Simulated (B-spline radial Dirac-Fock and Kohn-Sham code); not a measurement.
## Fr⁷⁸⁺: scattering cross sections and density moments

System: francium as Fr⁷⁸⁺, configuration [He] 2s2 2p5.

The run's input, task.json:

```json
{"items": [{
  "Z": 87,
  "q": 78,
  "cfg": [[1, 0, 2], [2, 0, 2], [2, 1, 5]],
  "A": 223,
  "rrms": 5.6951,
  "do": ["scatter"],
  "s": [0.0, 0.05, 0.1, 0.15, 0.2, 0.25, 0.3, 0.35, 0.4, 0.45, 0.5, 0.6, 0.7, 0.8, 0.9, 1.0, 1.1, 1.2, 1.4, 1.6, 1.8, 2.0, 2.5, 3.0, 3.5, 4.0, 5.0, 6.0],
  "pz": [0, 0.1, 0.2, 0.3, 0.4, 0.5, 0.6, 0.8, 1.0, 1.2, 1.4, 1.6, 1.8, 2.0, 2.5, 3.0, 4.0, 5.0, 7.0, 10.0, 15.0, 20.0, 30.0, 40.0, 60.0, 100.0],
  "hv_scatter": [1000, 2000, 5000, 8047.8, 20000, 50000, 500000, 1000000]
}]}
```

Launch: `python xray_run.py task.json out`

Level of theory: relativistic Hartree-Fock (Dirac-Fock) wave functions, averaged over the configuration; a radial atomic solver.

| Quantity | Value |
| --- | --- |
| Sum of ⟨r⟩ | 0.4258 bohr |
| Sum of ⟨r²⟩ | 0.02803 bohr² |
| Sum of ⟨1/r⟩ | 399.35 per bohr |
| Langevin diamagnetic susceptibility | -0.0222 × 10⁻⁶ cm³/mol |
| Lamb shielding (α²/3)Σ⟨1/r⟩ | 7089 ppm |

Coherent scattering is the Thomson cross section weighted by f₀², without anomalous dispersion; incoherent scattering is Klein-Nishina weighted by S. The Lamb formula is the non-relativistic shielding expression. Electron correlation is left out. A dash stands where the photon energy is too low for the impulse approximation behind that column.

```
hν (keV)  coherent (b)  incoherent (b)  incoherent per electron (b)
       1         53.88               –                            –
       2         53.85               –                            –
       5         53.68               –                            –
  8.0478         53.37               –                            –
      20         50.82               –                            –
      50         38.75               –                            –
     500         1.752           2.234                        0.248
    1000        0.4911           1.781                        0.198
```

Values without a named source are computed, but for edge energies of neutral atoms, which are taken from tables.
